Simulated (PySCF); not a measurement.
# Dipole response of Rn²⁺ (radon, charge +2)

[Xe] 4f14 5d10 6s2 6p4, high-spin 3P determinant. Computed with PySCF 2.14 in ANO-RCC-VTZP, with the spin-free X2C one-electron Hamiltonian (Gaussian nucleus). Coupled (time-dependent) response in atomic units; α is the mean over directions. The basis has no added diffuse functions, which lowers α and C₆.

```csv
method,mean α (bohr³),"α xx, yy, zz",C₆ (like pair),S(−4)
PBE0,13.93,"13.65, 14.51, 13.65",122.4,24.37
```

S(−4) is the Cauchy moment in α(ω) = α(0) + S(−4) ω² + …

Spin-orbit coupling is absent.

α(iu) at PBE0:

| u (hartree) | α(iu) (bohr³) |
| --- | --- |
| 0 | 13.93 |
| 0.0500 | 13.87 |
| 0.100 | 13.70 |
| 0.200 | 13.03 |
| 0.300 | 12.07 |
| 0.500 | 9.855 |
| 0.750 | 7.410 |
| 1.00 | 5.651 |
| 1.50 | 3.596 |
| 2.00 | 2.530 |
| 3.00 | 1.487 |
| 5.00 | 0.7071 |

A single London oscillator, α(iu) = α/(1 + u²/ω²), gives C₆ = (3/4) ω α². Matching the computed C₆ needs ω = 4 × 122.4 / (3 × 13.93²) = 0.841 hartree.

For an ion, C₆ is the dispersion term alone; charge-induced terms of lower order in 1/R come first.

The components differ because the open shell of this determinant is not spherical; for a pure term their mean is the scalar polarisability.

Spin-orbit coupling is strong in this species (close to jj coupling), so the high-spin LS determinant is a model state, not a physical level.
